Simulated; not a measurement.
All-electron atom: neutral roentgenium in [Rn] 5f14 6d10 7s1 (a chosen configuration; the ground configuration is not known). Calculated with a radial shooting solver on a logarithmic mesh with Libxc functionals: scalar-relativistic Kohn-Sham, PBEsol, spin-polarised, spherical densities, finite nucleus; open shells are filled with parallel spins first (spin-orbit coupling, left out, can overturn this in heavy ions); Fermi nuclear charge, rms radius 6.05 fm (estimated from 0.836 A^(1/3) + 0.57 fm); hard spherical wall at 8 bohr.

Local quantities along the radius. ELF = 1/(1 + alpha^2) is the electron localisation function; alpha = (tau - tau_W)/tau_unif compares the Pauli kinetic energy density with that of the uniform gas (summed over spins); r v_xc is r times the local exchange-correlation potential of spin up (hartree bohr). tau is taken from the large components.

| r (bohr) | ELF | alpha | r v_xc |
|---|---|---|---|
| 0.0006158 | 1.000 | 0.01253 | -0.1551 |
| 0.0007169 | 1.000 | 0.01392 | -0.1663 |
| 0.0008413 | 1.000 | 0.01567 | -0.1797 |
| 0.0009794 | 1.000 | 0.01771 | -0.1940 |
| 0.00114 | 1.000 | 0.02022 | -0.2099 |
| 0.001338 | 0.999 | 0.02354 | -0.2284 |
| 0.001558 | 0.999 | 0.02755 | -0.2475 |
| 0.001828 | 0.999 | 0.03305 | -0.2692 |
| 0.002128 | 0.998 | 0.03996 | -0.2911 |
| 0.002497 | 0.998 | 0.04983 | -0.3154 |
| 0.002907 | 0.996 | 0.06281 | -0.3392 |
| 0.003384 | 0.993 | 0.08112 | -0.3632 |
| 0.003972 | 0.988 | 0.1093 | -0.3882 |
| 0.004624 | 0.978 | 0.1493 | -0.4109 |
| 0.005426 | 0.956 | 0.2140 | -0.4330 |
| 0.006317 | 0.913 | 0.3096 | -0.4515 |
| 0.007354 | 0.828 | 0.4560 | -0.4671 |
| 0.00863 | 0.681 | 0.6846 | -0.4806 |
| 0.01005 | 0.515 | 0.9704 | -0.4919 |
| 0.01179 | 0.382 | 1.271 | -0.5057 |
| 0.01372 | 0.334 | 1.412 | -0.5277 |
| 0.01598 | 0.366 | 1.316 | -0.5677 |
| 0.01875 | 0.476 | 1.049 | -0.6307 |
| 0.02183 | 0.611 | 0.7984 | -0.7008 |
| 0.02562 | 0.717 | 0.6288 | -0.7722 |
| 0.02982 | 0.755 | 0.5699 | -0.8280 |
| 0.03499 | 0.722 | 0.6212 | -0.8667 |
| 0.04074 | 0.607 | 0.8049 | -0.8822 |
| 0.04743 | 0.444 | 1.120 | -0.8851 |
| 0.05566 | 0.349 | 1.366 | -0.9037 |
| 0.06479 | 0.402 | 1.220 | -0.9751 |
| 0.07604 | 0.563 | 0.8804 | -1.092 |
| 0.08852 | 0.679 | 0.6874 | -1.189 |
| 0.103 | 0.680 | 0.6857 | -1.236 |
| 0.1209 | 0.537 | 0.9294 | -1.224 |
| 0.1408 | 0.363 | 1.324 | -1.194 |
| 0.1652 | 0.372 | 1.298 | -1.254 |
| 0.1923 | 0.556 | 0.8941 | -1.393 |
| 0.2257 | 0.694 | 0.6643 | -1.504 |
| 0.2627 | 0.675 | 0.6943 | -1.504 |
| 0.3059 | 0.493 | 1.014 | -1.401 |
| 0.359 | 0.297 | 1.538 | -1.282 |
| 0.4179 | 0.378 | 1.282 | -1.341 |
| 0.4904 | 0.599 | 0.8179 | -1.465 |
| 0.5709 | 0.649 | 0.7358 | -1.522 |
| 0.6646 | 0.574 | 0.8611 | -1.491 |
| 0.7799 | 0.467 | 1.068 | -1.411 |
| 0.908 | 0.437 | 1.134 | -1.349 |
| 1.065 | 0.492 | 1.017 | -1.314 |
| 1.24 | 0.547 | 0.9107 | -1.283 |
| 1.444 | 0.550 | 0.9050 | -1.238 |
| 1.695 | 0.509 | 0.9824 | -1.180 |
| 1.973 | 0.458 | 1.089 | -1.118 |
| 2.315 | 0.401 | 1.222 | -1.041 |
| 2.695 | 0.335 | 1.410 | -0.9499 |
| 3.163 | 0.243 | 1.765 | -0.8224 |
| 3.682 | 0.146 | 2.420 | -0.6678 |
| 4.286 | 0.067 | 3.727 | -0.5203 |
| 5.03 | 0.021 | 6.755 | -0.4271 |
| 5.856 | 0.005 | 14.08 | -0.3590 |
| 6.872 | 0.001 | 43.15 | -0.2396 |

On this mesh the ELF has minima near r = 0.014, 0.056, 0.14, 0.36, 0.91 bohr, which separate the shells, and maxima near 0.030 (0.75), 0.10 (0.68), 0.23 (0.69), 0.57 (0.65), 1.4 (0.55).

Self-consistent cycle (total energy in hartree, residual of the potential): 1: -45770.55664, 2e+01; 2: -45775.18423, 1e+01; 3: -45772.21478, 2e+00; 4: -45771.00147, 2e-01; 5: -45770.99630, 1e-02; 6: -45770.99749, 4e-03; 7: -45770.99902, 6e-04; 8: -45770.99911, 5e-04; 9: -45770.99911, 2e-04; 10: -45770.99911, 3e-05; 11: -45770.99911, 5e-06; 12: -45770.99911, 2e-07; 13: -45770.99911, 6e-08; 14: -45770.99911, 6e-09.

The run behind this took 0.48 s of wall time on one thread (processor not recorded).
